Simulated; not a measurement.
Program: an electronic-structure code. Geometries: PBE0-D4/def2-TZVP. ΔE: electronic, gas phase. CCSD(T)/CBS is the MP2 limit (def2-TZVPP, def2-QZVPP) plus CCSD(T) − MP2 in def2-TZVPP, frozen cores. Functionals use def2-TZVPP. B3LYP here is the variant with VWN-RPA as its local correlation; programs differ in this. Each species was taken in one conformer, which may not be the lowest.

Reaction (substitution at a C–C bond): `CCBNC` + `[CH3][Al]([OH])[F]` → `C[O][Al]([CH3])[F]` + `CBNC`

`CCBNC`:

```xyz
15

C     1.472   -0.549   -1.379
C     1.481    0.501   -0.276
B     0.171    0.646    0.583
N    -0.947   -0.148    0.361
C    -2.197   -0.109    1.080
H     0.687   -0.350   -2.116
H     2.419   -0.584   -1.923
H     1.298   -1.552   -0.976
H     1.713    1.488   -0.699
H     2.313    0.312    0.416
H     0.101    1.459    1.468
H    -0.918   -0.839   -0.374
H    -2.142    0.663    1.847
H    -3.037    0.127    0.418
H    -2.412   -1.064    1.570
```

`[CH3][Al]([OH])[F]`:

Cartesian coordinates in Å:
```
C 0.250 1.242 0.138
Al 0.055 -0.626 -0.308
O -0.942 -1.631 0.612
F 0.856 -1.286 -1.595
H 0.678 1.357 1.138
H -0.723 1.740 0.151
H 0.895 1.765 -0.570
H -1.070 -2.561 0.433
```

`C[O][Al]([CH3])[F]`:

Cartesian coordinates in Å:
```
C 1.030 -1.932 0.562
O 0.329 -0.910 -0.086
Al -0.142 0.659 0.274
C -1.138 1.727 -0.988
F 0.274 1.273 1.752
H 0.396 -2.820 0.658
H 1.913 -2.210 -0.022
H 1.363 -1.641 1.565
H -2.107 2.018 -0.572
H -0.605 2.652 -1.224
H -1.315 1.185 -1.918
```

`CBNC`:

Cartesian coordinates in Å:
```
C -1.692 -0.687 -0.809
B -0.169 -0.440 -0.521
N 0.257 0.414 0.489
C 1.620 0.721 0.850
H -2.370 -0.131 -0.154
H -1.932 -1.751 -0.715
H -1.934 -0.422 -1.844
H 0.685 -0.986 -1.169
H -0.434 0.888 1.052
H 2.293 0.169 0.195
H 1.837 1.789 0.742
H 1.839 0.435 1.884
```

Task: Is it downhill or uphill in electronic energy at CCSD(T)/CBS, and by how much? (Best estimate.)

Result: the program gave: Uphill: ΔE = +0.56 eV.

Task: What do these levels give: PBE0-D4, B2PLYP, r2SCAN, B3LYP, CCSD(T)/def2-TZVPP, HF/def2-QZVPP? (An estimate is asked.)

Result: The calculation gave: PBE0-D4 0.52, B2PLYP 0.48, r2SCAN 0.50, B3LYP 0.42, CCSD(T)/def2-TZVPP 0.54, HF/def2-QZVPP 0.38 eV.

Largest T1 diagnostic among the species: 0.012.

In def2-TZVPP, CCSD(T) changes the Hartree–Fock value by +0.16 eV (the triples alone add +0.01 eV) and MP2 changes it by +0.21 eV. The D4 term adds +0.03 eV with B3LYP and +0.02 eV with PBE0; it sums over pairs of atoms, weighted by their polarisabilities, and B3LYP, whose exchange is more repulsive, gets the larger term.

Wall times of runs on species here (8 to 15 atoms): PBE0-D4/def2-TZVPP single point (4 runs), 1.8 to 3.4 s each; MP2/def2-QZVPP single point (4 runs), 9.5 to 32 s each; PBE0-D4/def2-TZVP relaxation (4 runs), 15 to 46 s each; PBE0-D4/def2-TZVP vibrational analysis (3 runs), 60 s to 3.1 min each; CCSD(T)/def2-TZVPP single point (4 runs), 35 s to 14 min each. They ran on 2 to 4 threads of Arm Neoverse V1 or Arm Neoverse V2 (where recorded). Some hosts were shared with other jobs. The program was a development build.
